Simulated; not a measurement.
Born–Oppenheimer molecular dynamics of FH$_{5}$Sn (7 atoms, charge 0, multiplicity 1). It starts at the highest image of a converged band. Of that band: A vibrational analysis at the climbing image gives 2 clearly imaginary modes (950i, 88i cm⁻¹): a point of higher order. A lower path may pass nearby, or the ends, which weren't checked, may share the extra mode.

All numbers below come from RKS PBE-D4/def2-TZVP.

```yaml
ensemble: NVE (velocity Verlet)
time_step: 0.5 fs
steps_asked: 200
starting_velocities_drawn_for: 300 K
seed: 10094
```

First frame:

```xyz
7
Properties=species:S:1:pos:R:3
Sn -0.184 0.000 -0.148
H -0.056 0.000 1.897
H 1.542 0.000 0.000
H -0.694 1.470 -0.854
H -0.694 -1.470 -0.854
F -2.047 0.000 1.096
H -1.008 0.000 1.792
```

Task: How far do the bonds stretch over the last three quarters of this one trajectory? (Pairs bonded in most of those frames.)

Result: 
```tsv
bond	mean (Å)	spread (Å)	shortest	longest
Sn1–H2	1.731	0.025	1.69	1.78
Sn1–H3	1.730	0.030	1.68	1.79
Sn1–H4	1.718	0.024	1.68	1.76
Sn1–H5	1.727	0.071	1.62	1.83
F6–H7	0.937	0.019	0.91	0.97
```

Mean temperature of the second half: 1528 K. The conserved energy stayed within 0.14 meV per atom of its start (net change -0.028 meV per atom), so the integration is sound. The kinetic energy rose, since the run started high on the potential surface and went downhill. It ends in pieces (FH + H4Sn), so much of that is their flight and rotation, not heat. A run of 0.1 ps of so small a system gives no equilibrium averages. The orbitals stay closed-shell, which can raise the energy where a bond breaks towards radicals; this wasn't checked here.

The run took 59 s on 4 threads of AMD EPYC 9R45 96-Core Processor (Zen 5) (shared host), peak memory 0.19 GiB.
